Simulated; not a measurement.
Basis-set extrapolation for C₂H₆BNO₃ (PBE0-D4/def2-TZVP geometry, frozen core, the Gaussian-basis code of the program). Multiplicity 1, RHF reference.

|  | def2-TZVPP | def2-QZVPP |
| --- | --- | --- |
| HF | -383.291888 | -383.309471 |
| MP2 correlation | -1.328442 | -1.427831 |
| CCSD(T) correlation | -1.406116 | not run |

Energies in hartree. Use E(X) = E(∞) + A·exp(−7.88·√X) for Hartree–Fock and E(X) = E(∞) + B·X^(−2.97) for correlation, with X = 3 and 4, and add CCSD(T) minus MP2 of the smaller set to the MP2 limit.

Q: What is the CCSD(T) energy at the basis-set limit?

A: HF limit: -383.309471 + (-0.017583) × 0.13774 = -383.31189. MP2 limit: -1.427831 + (-0.099389) × 0.74074 = -1.50145. Higher-order term: -1.406116 − (-1.328442) = -0.07767. Total: -384.89101 hartree, 506.7 kJ/mol below CCSD(T)/def2-TZVPP.

Wall-clock times of runs on this molecule (13 atoms): PBE0-D4/def2-TZVPP single point, 1.4 s; CCSD(T)/def2-TZVPP single point, 4.8 min. They ran on 4 threads of AMD EPYC 9R45. The hosts were shared, so the times are rough. The program was a development build.
